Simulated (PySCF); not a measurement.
## At: excitation energy

At [Xe] 4f14 5d10 6s2 6p5 (2P) → At [Xe] 4f14 5d10 6s2 6p4 6d1 (high-spin determinant), as a difference of total energies. All numbers are calculated (PySCF 2.14, a scalar-relativistic core potential, in aug-cc-pVTZ-PP with one added diffuse shell each of d, f type with ECP60MDF (6s5p5d3f, 67 functions)). Correlated levels: valence: 5s2 5p6 5d10 frozen. The calculations carry no spin-orbit coupling.

| method | excitation energy (eV) |
| --- | --- |
| UHF | 7.110 |
| MP2 (valence) | 7.616 |
| SCS-MP2 (valence) | 7.701 |
| CCSD (valence) | 7.612 |
| CCSD(T) (valence) | 7.624 |

**Question.** How much does correlation contribute at CCSD(T) (valence)?

**Answer.** 7.624 − (7.110) = 0.514 eV, measured against UHF.

Spin-orbit coupling is strong in these open shells (close to jj coupling). The scalar numbers leave it out and a first-order estimate fails, so it can dominate the gap to the real levels.

The promoted electron is Rydberg-like, and one or two diffuse shells describe it only roughly, which tends to raise the upper state.

One determinant can mix LS terms or lose the atom's symmetry, so its energy needn't be that of a pure term.
